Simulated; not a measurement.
Start from `CC(C)[O][Zn][Cl]` and change one atom or group to get `BOC(C)C`.

PBE0-D4/def2-TZVP geometries, multiplicity 1. Each molecule was computed in one conformer, which needn't be the lowest.

Scalar relativity is left out up to krypton.

```tsv
property	`CC(C)[O][Zn][Cl]`
LUMO energy (ωB97M-V/def2-TZVPP) / eV	0.66
HOMO–LUMO gap (PBE0/def2-TZVPP) / eV	6.63
HOMO energy (PBE0/def2-TZVPP) / eV	-7.70
HOMO–LUMO gap (B3LYP/def2-TZVPP) / eV	6.07
size of the dipole moment (ωB97M-V/def2-TZVPP) / D	1.90
size of the dipole moment (B3LYP/def2-TZVPP) / D	1.93
```

**Question.** What does the change do to each property? (Best estimate.)

**Answer.** Computed: 
```json
{"property": "LUMO energy (ωB97M-V/def2-TZVPP) / eV", "`BOC(C)C`": "1.54", "shift": "0.88"}
{"property": "HOMO–LUMO gap (PBE0/def2-TZVPP) / eV", "`BOC(C)C`": "8.19", "shift": "1.56"}
{"property": "HOMO energy (PBE0/def2-TZVPP) / eV", "`BOC(C)C`": "-8.47", "shift": "-0.77"}
{"property": "HOMO–LUMO gap (B3LYP/def2-TZVPP) / eV", "`BOC(C)C`": "7.74", "shift": "1.67"}
{"property": "size of the dipole moment (ωB97M-V/def2-TZVPP) / D", "`BOC(C)C`": "1.83", "shift": "-0.07"}
{"property": "size of the dipole moment (B3LYP/def2-TZVPP) / D", "`BOC(C)C`": "1.83", "shift": "-0.10"}
```

With PBE0 the HOMO falls by 0.77 eV and the LUMO rises by 0.79 eV, so the gap widens by about 1.56 eV. PBE moves the HOMO by -0.78 eV and ωB97M-V by -0.75 eV. The zero-point energy changes by 56.1 kJ/mol with +3 modes. Dipoles are sizes alone; their direction can turn.

B3LYP here is the variant with VWN-RPA as its local correlation; programs differ in this.

Positive LUMOs are unbound, so they and the gaps depend on the basis.

Wall-clock times of runs on species here (13 to 14 atoms): PBE0-D4/def2-TZVPP single point (2 runs), 2.9 to 5.5 s each on 2 to 4 threads, plus one NVIDIA H100 GPU for one of the runs; PBE0-D4/def2-TZVP vibrational analysis (2 runs), 2.8 to 5.4 min each on 2 to 4 threads, plus one NVIDIA H100 GPU for one of the runs. The processor was AMD EPYC 7R13 (where recorded). Some hosts and some GPUs were shared, so the times are rough. The program was a development build.
